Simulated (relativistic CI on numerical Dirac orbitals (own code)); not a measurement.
## Sg II: what numerical and physical settings do to a radial Dirac CI calculation

Reference input:

```
atom Sg  Z=106  charge=1  electrons=105
nucleus A=269  rms_radius_fm=5.9666
hamiltonian dirac-coulomb  breit=on  qed=on  c_scale=1
orbitals kli  potential=per-configuration
slater_scale 1
correlation none
mixing on
grid step=0.0125 r_max=161.8
scf mixing=0.4 start=green max_iterations=150 tolerance=2e-08 node_fill=0.05
configurations
  [Rn] 5f14 6d3 7s2
  [Rn] 5f14 6d4 7s
end
```

Computed lowest total energy -40613.33664 Ha, first excitation 864.9 cm⁻¹, 25 SCF steps. Runs with settings changed; * marks those that are bad on purpose (the QED terms keep the true α when c is scaled):

| Changed | Outcome | Lowest level | ΔE (Ha) | First excitation (cm⁻¹) | SCF steps | Message |
| --- | --- | --- | --- | --- | --- | --- |
| start potential bare | converged | 6d³7s² ⁴F3/2 | -1.79e-08 | 864.9 | 51 |  |
| Breit term off | converged | 6d³7s² ⁴F3/2 | -64.1 | 1027.9 | 25 |  |
| Slater scale 0.5, node fill of the KLI weights 0.01, SCF tolerance 1e-05 | converged | 6d³7s² ⁴F3/2 | 0.0489 | 5943.3 | 21 |  |
| iteration limit 30, speed of light × 2, QED terms off | converged | 6d⁴7s ⁶D1/2 | 3800 | 444.4 | 24 |  |
| SCF mixing 2.5 * | converged | 6d³7s² ⁴F3/2 | -7.75e-09 | 864.9 | 63 |  |
| SCF tolerance 0.05 * | converged | 6d³7s² ⁴F3/2 | 0.0408 | 1469.7 | 10 |  |

With so few configurations and no correlation, terms lie too far apart (by 10 to 50 % near neutrality), their order can be wrong, and levels of other configurations are missing.
